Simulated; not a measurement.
The numbers below are computed, except where a source is named.
Species: the mendelevium ion Md3.5+. Configuration: [Rn] 5f10.5 7s1 (fractional occupations, a model configuration).

Code: a radial shooting solver on a logarithmic mesh with Libxc functionals. Model: scalar-relativistic Kohn-Sham, PBE, spin-unpolarised, spherical densities, finite nucleus; Fermi nuclear charge, rms radius 5.89 fm (estimated from 0.836 A^(1/3) + 0.57 fm).

Energy parts (eV):
total: -968869.69
kinetic: 1190439.24
electron-nucleus: -2495340.83
Hartree: 351241.91
exchange-correlation: -15210.02

Orbitals (lengths in bohr, moments of r in powers of bohr; r(max) is where P^2 peaks):
orbital  occ.  eigenvalue (eV)       <r^4>    r(max)      <r^2>
1s          2        -146258.4   1.171e-07  0.006776  0.0001988
2s          2        -28418.90  0.00001525   0.04154   0.002931
2p          6        -22746.46  0.00001547   0.03660   0.002774
3s          2        -7418.267   0.0005362    0.1184    0.01883
3p          6        -5876.269   0.0006937    0.1237    0.02105
3d         10        -4726.364   0.0005440    0.1016    0.01770
4s          2        -2022.950     0.01034    0.2626    0.08519
4p          6        -1521.203     0.01516    0.2854     0.1023
4d         10        -1082.965     0.01859    0.2879     0.1105
4f         14        -642.7130     0.01863    0.2458     0.1040
5s          2        -503.2975      0.1658    0.5331     0.3450
5p          6        -341.6104      0.2823    0.5978     0.4463
5d         10        -190.2936      0.5298    0.6647     0.5960
6s          2        -105.9558       3.581     1.103      1.589
6p          6         -66.2269       8.568     1.327      2.427
5f       10.5         -51.4638       2.490    0.7907      1.156
7s          1         -31.8574       91.69     2.504      8.116

The highest occupied level is 7s at -31.857 eV. The density falls to 0.001 e/bohr^3 at r = 3.81 bohr. Summed over all electrons, <r^2> = 51.02 bohr^2, which gives a Langevin (diamagnetic) susceptibility term of -40.4 x 10^-6 cm^3/mol.

Run time: the calculation behind this took 0.16 s of wall time on one thread (processor not recorded).
